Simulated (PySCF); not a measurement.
PySCF input (M06-2X/def2-TZVPD):

```python
from pyscf import gto, scf, dft

mol = gto.M(
    atom='''
    O    -1.07650537    0.50257795    0.25892000
    C    -0.19323130   -0.40550823   -0.11439835
    O     1.15931922   -0.02806309   -0.16211877
    H    -0.45136067   -0.82467520   -1.10735339
    H    -0.32380733   -1.26598751    0.59018815
    H     1.27204489    0.72759333    0.42914546
    ''',
    basis='def2-tzvpd',
    charge=0,
    spin=1,
    verbose=4,
)

mf = dft.UKS(mol, xc='m062x').density_fit(auxbasis='def2-universal-jkfit')
mf.grids.level = 4
mf.conv_tol = 1e-9
mf.max_cycle = 100
mf.max_memory = 1500
mf.kernel()
if not mf.converged:
    mf = mf.newton()
    mf.kernel(mf.make_rdm1())
for _ in range(2):
    mo, _, stable, _ = mf.stability(return_status=True)
    if stable:
        break
    mf.kernel(mf.make_rdm1(mo, mf.mo_occ))
mf.analyze()
```

Output:

```
PySCF version 2.14.0

[INPUT] verbose = 4
[INPUT] num. atoms = 6
[INPUT] num. electrons = 25
[INPUT] charge = 0
[INPUT] spin (= nelec alpha-beta = 2S) = 1
[INPUT] symmetry False subgroup None
[INPUT] Mole.unit = angstrom
[INPUT] Symbol           X                Y                Z      unit          X                Y                Z       unit  Magmom
[INPUT]  1 O     -1.076505370000   0.502577950000   0.258920000000 AA   -2.034300320924   0.949734681745   0.489287888172 Bohr   0.0
[INPUT]  2 C     -0.193231300000  -0.405508230000  -0.114398350000 AA   -0.365154235694  -0.766299495957  -0.216181550602 Bohr   0.0
[INPUT]  3 O      1.159319220000  -0.028063090000  -0.162118770000 AA    2.190795816744  -0.053031554309  -0.306360074951 Bohr   0.0
[INPUT]  4 H     -0.451360670000  -0.824675200000  -1.107353390000 AA   -0.852948049700  -1.558410269721  -2.092594630209 Bohr   0.0
[INPUT]  5 H     -0.323807330000  -1.265987510000   0.590188150000 AA   -0.611907170827  -2.392369671020   1.115293965464 Bohr   0.0
[INPUT]  6 H      1.272044890000   0.727593330000   0.429145460000 AA    2.403816460252   1.374952123760   0.810967387000 Bohr   0.0

nuclear repulsion = 74.4320550553066
number of shells = 56
number of NR pGTOs = 195
number of NR cGTOs = 144
basis = def2-tzvpd
ecp = {}

******** <class 'pyscf.df.df_jk.DFUKS'> ********
method = DFUKS
initial guess = minao
damping factor = 0
level_shift factor = 0
DIIS = <class 'pyscf.scf.diis.CDIIS'>
diis_start_cycle = 1
diis_space = 8
diis_damp = 0
SCF conv_tol = 1e-09
SCF conv_tol_grad = None
SCF max_cycles = 100
direct_scf = False
number electrons alpha = 13  beta = 12
XC library pyscf.dft.libxc version 7.1.2
    S. Lehtola, C. Steigemann, M. J. T. Oliveira, and M. A. L. Marques,  SoftwareX 7, 1–5 (2018)
XC functionals = m062x
    Y. Zhao and D. G. Truhlar,  Theor. Chem. Acc. 120, 215 (2008)
    Y. Zhao and D. G. Truhlar,  Theor. Chem. Acc. 120, 215 (2008)
radial grids:
    Treutler-Ahlrichs [JCP 102, 346 (1995); DOI:10.1063/1.469408] (M4) radial grids

becke partition: Becke, JCP 88, 2547 (1988); DOI:10.1063/1.454033
pruning grids: <function nwchem_prune>
grids dens level: 4
symmetrized grids: False
atomic radii adjust function: <function treutler_atomic_radii_adjust>
small_rho_cutoff = 0
Set gradient conv threshold to 3.16228e-05
tot grids = 132256
******** <class 'pyscf.df.df.DF'> ********
auxbasis = def2-universal-jkfit
init E= -190.542176375906
  alpha nocc = 13  HOMO = -0.296356206589437  LUMO = 0.00194017261481605
  beta  nocc = 12  HOMO = -0.390735880003518  LUMO = -0.29635620658944

[...]
  beta  nocc = 12  HOMO = -0.381527988367179  LUMO = -0.106390106159086
  HOMO = -0.367785309766  LUMO = -0.106390106159  gap/eV = 7.11293
Extra cycle  E= -190.280911348232  delta_E= -7.16e-12  |g|= 2.51e-06  |ddm|= 4.96e-06
converged SCF energy = -190.280911348232  <S^2> = 0.7557345  2S+1 = 2.0057263
uhf_internal: lowest eigs of H = [0.05628633 0.25309767 0.31687446]
<class 'pyscf.df.df_jk.DFUKS'> wavefunction is stable in the internal stability analysis
**** SCF Summaries ****
Total Energy =                        -190.280911348231712
Nuclear Repulsion Energy =              74.432055055306591
One-electron Energy =                 -407.432613118657400
Two-electron Energy =                  142.719646715119126
Two-electron Coulomb Energy =          166.318619297866661
DFT Exchange-Correlation Energy =      -23.598972582747546
HOMO-LUMO gap [eV] =                     7.112925789135612
**** MO energy ****
                             alpha | beta                alpha | beta
MO #1   energy= -19.6900703883551  | -19.6754966745305  occ= 1 | 1
MO #2   energy= -19.6438799652953  | -19.6437635012412  occ= 1 | 1
MO #3   energy= -10.6571068462166  | -10.6577011311837  occ= 1 | 1
MO #4   energy= -1.2200121668821   | -1.19490304866209  occ= 1 | 1
MO #5   energy= -1.13839131680055  | -1.10735591247839  occ= 1 | 1
MO #6   energy= -0.773523061784797 | -0.754736202349559 occ= 1 | 1
MO #7   energy= -0.62210179927996  | -0.59544149375607  occ= 1 | 1
MO #8   energy= -0.593364503963151 | -0.563340242870828 occ= 1 | 1
MO #9   energy= -0.576359737575052 | -0.555579428335037 occ= 1 | 1
MO #10  energy= -0.485351079176702 | -0.466862917160228 occ= 1 | 1
MO #11  energy= -0.448108921578466 | -0.387263471544711 occ= 1 | 1
MO #12  energy= -0.408981335598909 | -0.381527988367179 occ= 1 | 1
MO #13  energy= -0.367785309766418 | -0.106390106159086 occ= 1 | 0
MO #14  energy= 0.0119204957475247 | 0.0122338160870186 occ= 0 | 0
MO #15  energy= 0.0336325392061242 | 0.0338201285111983 occ= 0 | 0
MO #16  energy= 0.0502051297730146 | 0.0500804928234115 occ= 0 | 0
MO #17  energy= 0.0519261080112605 | 0.0512926097378257 occ= 0 | 0
MO #18  energy= 0.0914004640454739 | 0.0912496275142968 occ= 0 | 0
MO #19  energy= 0.0921503149577847 | 0.0921089667915062 occ= 0 | 0
MO #20  energy= 0.0964485928011074 | 0.0989265345880682 occ= 0 | 0
MO #21  energy= 0.11512856525076   | 0.114649146675304  occ= 0 | 0
MO #22  energy= 0.118441100992993  | 0.122204233034847  occ= 0 | 0
MO #23  energy= 0.144823623953663  | 0.144254215671104  occ= 0 | 0
MO #24  energy= 0.17487756793869   | 0.174408611116249  occ= 0 | 0
MO #25  energy= 0.208512824876055  | 0.206172900864561  occ= 0 | 0
MO #26  energy= 0.226030926285431  | 0.225320731028667  occ= 0 | 0
MO #27  energy= 0.232515651372303  | 0.232568090373152  occ= 0 | 0
MO #28  energy= 0.245261715456264  | 0.242283134256757  occ= 0 | 0
MO #29  energy= 0.257733446362108  | 0.255266881008083  occ= 0 | 0
MO #30  energy= 0.268649452607542  | 0.265817483473508  occ= 0 | 0
MO #31  energy= 0.278875290338945  | 0.284220212218467  occ= 0 | 0
MO #32  energy= 0.287340619776066  | 0.287314268589911  occ= 0 | 0
MO #33  energy= 0.295514040174984  | 0.296623185620465  occ= 0 | 0
MO #34  energy= 0.313878736121915  | 0.313268923975     occ= 0 | 0
MO #35  energy= 0.317907230161288  | 0.320514535933339  occ= 0 | 0
MO #36  energy= 0.329798210201784  | 0.329263614891697  occ= 0 | 0
MO #37  energy= 0.34826232744975   | 0.348279536896066  occ= 0 | 0
MO #38  energy= 0.363764527464453  | 0.361514803532209  occ= 0 | 0
MO #39  energy= 0.380120403234242  | 0.3812654933262    occ= 0 | 0
MO #40  energy= 0.392859255416233  | 0.396802448211048  occ= 0 | 0
MO #41  energy= 0.409156782274556  | 0.410310518766102  occ= 0 | 0
MO #42  energy= 0.430382203889585  | 0.431994308624412  occ= 0 | 0
MO #43  energy= 0.435234405542917  | 0.434934969936189  occ= 0 | 0
MO #44  energy= 0.462250510723056  | 0.461856940175274  occ= 0 | 0
MO #45  energy= 0.495294338207117  | 0.495723091537787  occ= 0 | 0
MO #46  energy= 0.531741312179509  | 0.528005675062436  occ= 0 | 0
MO #47  energy= 0.552722209937253  | 0.548204699537668  occ= 0 | 0
MO #48  energy= 0.57216367345831   | 0.569958428239445  occ= 0 | 0
MO #49  energy= 0.583335726717379  | 0.582073074168556  occ= 0 | 0
MO #50  energy= 0.59597219621316   | 0.596384465540666  occ= 0 | 0
MO #51  energy= 0.604583733516871  | 0.602170175010078  occ= 0 | 0
MO #52  energy= 0.613897543394794  | 0.609254738571011  occ= 0 | 0
MO #53  energy= 0.633731119686046  | 0.63409278402348   occ= 0 | 0
MO #54  energy= 0.676621574721811  | 0.675092322531356  occ= 0 | 0
MO #55  energy= 0.706669484827972  | 0.704512218481302  occ= 0 | 0
MO #56  energy= 0.717784318096125  | 0.716219398439444  occ= 0 | 0
MO #57  energy= 0.732371805997464  | 0.730587940276775  occ= 0 | 0
MO #58  energy= 0.815593702177345  | 0.81490518633013   occ= 0 | 0
MO #59  energy= 0.847701811561603  | 0.848596870117461  occ= 0 | 0
MO #60  energy= 0.893646272602915  | 0.896402159028853  occ= 0 | 0
MO #61  energy= 0.904029463439011  | 0.909602789744386  occ= 0 | 0
MO #62  energy= 0.923068182520437  | 0.935407306148512  occ= 0 | 0
MO #63  energy= 0.963045993720961  | 0.96642078104664   occ= 0 | 0
MO #64  energy= 1.00641354557567   | 1.01131937291048   occ= 0 | 0
MO #65  energy= 1.05954089464808   | 1.05859645866151   occ= 0 | 0
MO #66  energy= 1.0812231325289    | 1.08067696315472   occ= 0 | 0
MO #67  energy= 1.08335126913508   | 1.0866938509538    occ= 0 | 0
MO #68  energy= 1.11703882745179   | 1.11414234928313   occ= 0 | 0
MO #69  energy= 1.15550373030026   | 1.15363472156661   occ= 0 | 0
MO #70  energy= 1.22548293063141   | 1.22543131075356   occ= 0 | 0
MO #71  energy= 1.28713999150865   | 1.28717438168743   occ= 0 | 0
MO #72  energy= 1.61241102843189   | 1.61384324227968   occ= 0 | 0
MO #73  energy= 1.64317492774446   | 1.64601145818683   occ= 0 | 0
MO #74  energy= 1.65710062076538   | 1.66183548100497   occ= 0 | 0
MO #75  energy= 1.71622323942572   | 1.71738261704627   occ= 0 | 0
MO #76  energy= 1.74134699444333   | 1.75382546298168   occ= 0 | 0
MO #77  energy= 1.75074511272065   | 1.76724185364317   occ= 0 | 0
MO #78  energy= 1.80291740320603   | 1.80536589617428   occ= 0 | 0
MO #79  energy= 1.82772720931646   | 1.82801908809903   occ= 0 | 0
MO #80  energy= 1.89664419968117   | 1.90344954291178   occ= 0 | 0
MO #81  energy= 1.91286871658146   | 1.91027813424737   occ= 0 | 0
MO #82  energy= 2.01256650053397   | 2.0194734914375    occ= 0 | 0
MO #83  energy= 2.06234180302464   | 2.06497526444176   occ= 0 | 0
MO #84  energy= 2.12660290721305   | 2.13016366777755   occ= 0 | 0
MO #85  energy= 2.15205691818745   | 2.15865534620718   occ= 0 | 0
MO #86  energy= 2.17907650550833   | 2.1805487443018    occ= 0 | 0
MO #87  energy= 2.24697811783005   | 2.25723688349019   occ= 0 | 0
MO #88  energy= 2.32332386521027   | 2.32490325359926   occ= 0 | 0
MO #89  energy= 2.41533211924065   | 2.42049741590012   occ= 0 | 0
MO #90  energy= 2.48442931361905   | 2.48590096255427   occ= 0 | 0
MO #91  energy= 2.50205695694379   | 2.50201630792636   occ= 0 | 0
MO #92  energy= 2.52825598950042   | 2.53160302097075   occ= 0 | 0
MO #93  energy= 2.55842213733155   | 2.57362884840058   occ= 0 | 0
MO #94  energy= 2.61364997159592   | 2.6147514916345    occ= 0 | 0
MO #95  energy= 2.70812942555395   | 2.71075134019868   occ= 0 | 0
MO #96  energy= 2.74705476779154   | 2.74712305622559   occ= 0 | 0
MO #97  energy= 2.83426928121006   | 2.83955111281099   occ= 0 | 0
MO #98  energy= 2.99348558040019   | 3.00648660745958   occ= 0 | 0
MO #99  energy= 3.02027446726879   | 3.02066796797943   occ= 0 | 0
MO #100 energy= 3.03694217530476   | 3.06965800305922   occ= 0 | 0
MO #101 energy= 3.14931280315539   | 3.16291101201399   occ= 0 | 0
MO #102 energy= 3.17580820827389   | 3.18085747586425   occ= 0 | 0
MO #103 energy= 3.21185543220126   | 3.22431868363778   occ= 0 | 0
MO #104 energy= 3.22917440920295   | 3.24001856578077   occ= 0 | 0
[...]
```

It need not be the lowest isomer of its formula.
